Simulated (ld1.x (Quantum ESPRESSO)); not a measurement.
## Pseudopotential generation for Cf: PAW, PBEsol, non-relativistic.

ld1.x (Quantum ESPRESSO) 7.5 was run on this input:

```
&input
   title='Cf', zed=98., rel=0, dft='PBESOL', iswitch=3,
   config='[Rn] 5f10 6d0 7s2 7p0',
   nld=4, rlderiv=3.85, eminld=-5.0, emaxld=5.0, deld=0.02
 /
 &inputp
   pseudotype=3, lpaw=.true., tm=.true., lloc=-1, rcloc=3.00,
   nlcc=.true., new_core_ps=.true., rcore=0.65,
   which_augfun='PSQ', rmatch_augfun_nc=.true.,
   file_pseudopw='Cf.UPF', file_wfcaegen='ae.wfc', file_wfcncgen='nc.wfc', file_beta='beta', file_chi='chi', file_wfcusgen='us.wfc'
 /
8
6S  1  0   2.00   0.00  2.00  2.35  0.0
7S  2  0   2.00   0.00  2.00  2.35  0.0
6P  2  1   6.00   0.00  2.80  3.55  0.0
7P  3  1   0.00   0.00  2.80  3.55  0.0
6D  3  2   0.00   0.00  2.25  3.05  0.0
6D  3  2   0.00   2.45  2.25  3.05  0.0
5F  4  3  10.00   0.00  0.95  1.05  0.0
5F  4  3   0.00   0.50  0.95  1.05  0.0
 &test
   configts(1)='5f10 6s2 6p6 6d0 7s2 7p0'
 /
```

Command:

```bash
ld1.x < Cf.in > Cf.out
```

Resulting log (shortened: banner, matrices, multipoles, cross overlaps and the repeated all-electron block are left out):

```
Program LD1 v.7.5
     --------------------------- All-electron run ----------------------------

     Cf

     atomic number is 98.00
     dft =PBESOL   lsd =0 sic =0 latt =0  beta=0.20 tr2=1.0E-14
     Exchange-correlation= PBESOL
                           (   1   4  10   8   0   0   0)
     mesh =1297 r(mesh) = 100.99111 a.u. xmin = -7.00 dx = 0.01250
     1 Ry =  13.60569312 eV

     n l     nl                  e(Ry)          e(Ha)          e(eV)
     1 0     1S 1( 2.00)     -8416.8393     -4208.4197   -114516.9327
     2 0     2S 1( 2.00)     -1478.4933      -739.2467    -20115.9264
     2 1     2P 1( 6.00)     -1433.6811      -716.8406    -19506.2256
     3 0     3S 1( 2.00)      -380.0473      -190.0236     -5170.8069
     3 1     3P 1( 6.00)      -357.7907      -178.8954     -4867.9909
     4 0     4S 1( 2.00)       -98.7030       -49.3515     -1342.9222
     4 1     4P 1( 6.00)       -88.1917       -44.0958     -1199.9092
     3 2     3D 1(10.00)      -316.1649      -158.0825     -4301.6426
     5 0     5S 1( 2.00)       -21.3524       -10.6762      -290.5136
     5 1     5P 1( 6.00)       -17.1145        -8.5573      -232.8547
     4 2     4D 1(10.00)       -68.5169       -34.2585      -932.2200
     6 0     6S 1( 2.00)        -2.7922        -1.3961       -37.9904
     5 2     5D 1(10.00)        -9.6146        -4.8073      -130.8131
     4 3     4F 1(14.00)       -41.0544       -20.5272      -558.5733
     6 1     6P 1( 6.00)        -1.6526        -0.8263       -22.4846
     5 3     5F 1(10.00)        -0.8966        -0.4483       -12.1987
     6 2     6D 1( 0.00)        -0.1793        -0.0897        -2.4402
     7 0     7S 1( 2.00)        -0.2435        -0.1218        -3.3135
     7 1     7P 1( 0.00)        -0.0982        -0.0491        -1.3361

     final scf error:  6.1E-15 reached in  46 iterations

     Etot =  -59632.874964 Ry,  -29816.437482 Ha, -811346.596804 eV

     Ekin =   59620.525389 Ry,   29810.262695 Ha,  811178.572280 eV
     Encl = -141522.426367 Ry,  -70761.213184 Ha,-1925510.703176 eV
     Eh   =   23224.261977 Ry,   11612.130989 Ha,  315982.181473 eV
     Exc  =    -955.235964 Ry,    -477.617982 Ha,  -12996.647381 eV

     normalization and overlap integrals

     s(1S/1S) =  1.000000  <r> =   0.0154  <r2> =    0.0003  r(max) =   0.0102
     s(2S/2S) =  1.000000  <r> =   0.0644  <r2> =    0.0049  r(max) =   0.0552
     s(2P/2P) =  1.000000  <r> =   0.0543  <r2> =    0.0036  r(max) =   0.0430
     s(3S/3S) =  1.000000  <r> =   0.1596  <r2> =    0.0290  r(max) =   0.1481
     s(3P/3P) =  1.000000  <r> =   0.1511  <r2> =    0.0263  r(max) =   0.1391
     s(4S/4S) =  1.000000  <r> =   0.3367  <r2> =    0.1274  r(max) =   0.3214
     s(4P/4P) =  1.000000  <r> =   0.3350  <r2> =    0.1270  r(max) =   0.3174
     s(3D/3D) =  1.000000  <r> =   0.1305  <r2> =    0.0198  r(max) =   0.1083
     s(5S/5S) =  1.000000  <r> =   0.6830  <r2> =    0.5208  r(max) =   0.6473
     s(5P/5P) =  1.000000  <r> =   0.7082  <r2> =    0.5623  r(max) =   0.6637
     s(4D/4D) =  1.000000  <r> =   0.3288  <r2> =    0.1239  r(max) =   0.3058
     s(6S/6S) =  1.000000  <r> =   1.5619  <r2> =    2.7288  r(max) =   1.4050
     s(5D/5D) =  1.000000  <r> =   0.7760  <r2> =    0.6832  r(max) =   0.7065
     s(4F/4F) =  1.000000  <r> =   0.3110  <r2> =    0.1122  r(max) =   0.2567
     s(6P/6P) =  1.000000  <r> =   1.7728  <r2> =    3.5491  r(max) =   1.5528
     s(5F/5F) =  1.000000  <r> =   1.0867  <r2> =    1.4380  r(max) =   0.8311
     s(6D/6D) =  1.000000  <r> =   3.1707  <r2> =   12.3474  r(max) =   2.2035
     s(7S/7S) =  1.000000  <r> =   4.6684  <r2> =   24.6009  r(max) =   4.0150
     s(7P/7P) =  1.000000  <r> =   6.0932  <r2> =   42.3557  r(max) =   5.0913

     ------------------------ End of All-electron run ------------------------

     --------------------- Generating PAW atomic setup --------------------

      Generating local potential from pseudized AE potential:
      Matching radius rcloc =   3.0000

      Local pseudo, rcloc= 2.974 Estimated cut-off energy=     2.84 Ry

      Computing core charge for nlcc:

       r > 0.66 : true rho core
      Core charge pseudized with two Bessel functions
      Integrated core pseudo-charge :  26.06
      Wfc-us  6S rcutus= 2.375  Estimated cut-off energy=     9.70 Ry
      Wfc-us  7S rcutus= 2.375  Estimated cut-off energy=    19.13 Ry
      Wfc-us  6P rcutus= 3.543  Estimated cut-off energy=     7.10 Ry
      Wfc-us  7P rcutus= 3.543  Estimated cut-off energy=    13.27 Ry
      Wfc-us  6D rcutus= 3.050  Estimated cut-off energy=    12.26 Ry
      Wfc-us  6D rcutus= 3.050  Estimated cut-off energy=    11.14 Ry
      Wfc-us  5F rcutus= 1.041  Estimated cut-off energy=   143.56 Ry
      Wfc-us  5F rcutus= 1.041  Estimated cut-off energy=   147.70 Ry

     Required augmentation: PSQ   radius:    3.550000

     Q pseudized with Bessel functions
     Expected ecutrho=     642.3533 due to l1=  3   l2=  3

     Estimated PAW energy =-1167.350541 Ryd

     ------------------- End of pseudopotential generation -------------------

     Computing logarithmic derivative in   3.84319
     Computing logarithmic derivative in   3.84319
     Computing the partial wave expansion
     R is outside the sphere for l=    0 j= 0.00
     R is outside the sphere for l=    0 j= 0.00
     R is outside the sphere for l=    1 j= 0.00
     R is outside the sphere for l=    1 j= 0.00
     R is outside the sphere for l=    2 j= 0.00
     R is outside the sphere for l=    2 j= 0.00
     R is outside the sphere for l=    3 j= 0.00
     R is outside the sphere for l=    3 j= 0.00

     ---------------------- Testing the pseudopotential ----------------------

     Cf

     atomic number is 98.00   valence charge is 20.00
     dft = SLA  PW   PSX  PSC   lsd =0 sic =0 latt =0  beta=0.20 tr2=1.0E-14
     mesh =1297 r(mesh) = 100.99111 xmin = -7.00 dx = 0.01250

     n l     nl             e AE (Ry)        e PS (Ry)    De AE-PS (Ry)
     4 3     5F   1(10.00)       -0.89659       -0.89659       -0.00000
     1 0     6S   1( 2.00)       -2.79224       -2.79224       -0.00000
     2 1     6P   1( 6.00)       -1.65259       -1.65259       -0.00000
     3 2     6D   1( 0.00)       -0.17935       -0.17935       -0.00000
     2 0     7S   1( 2.00)       -0.24354       -0.24354       -0.00000
     3 1     7P   1( 0.00)       -0.09820       -0.09820       -0.00000

     eps = 9.8E-16  iter =  3

     Etot =  -59632.874964 Ry,  -29816.437482 Ha, -811346.596804 eV
     Etotps = -1167.350541 Ry,    -583.675271 Ha,  -15882.613231 eV

     Ekin =     520.976304 Ry,     260.488152 Ha,    7088.243723 eV
     Encl =    -966.837641 Ry,    -483.418820 Ha,  -13154.496237 eV
     Ehrt =     233.746759 Ry,     116.873379 Ha,    3180.286668 eV
     Ecxc =    -955.235964 Ry,    -477.617982 Ha,  -12996.647385 eV
     (Ecc =     -77.793785 Ry,     -38.896893 Ha,   -1058.438368 eV)

     ---------------------- End of pseudopotential test ----------------------
```

The ghost test of this file was not conclusive. Its overlap operator is not positive definite in a basis up to 400 Ry (lowest eigenvalue s -0.13, p -6.53), so the file is unfit for use: the generalised eigenproblem breaks down once the basis is large enough, and its test numbers describe a broken file.

Generation and configuration tests took about 1.8 s on one core of a shared server CPU.
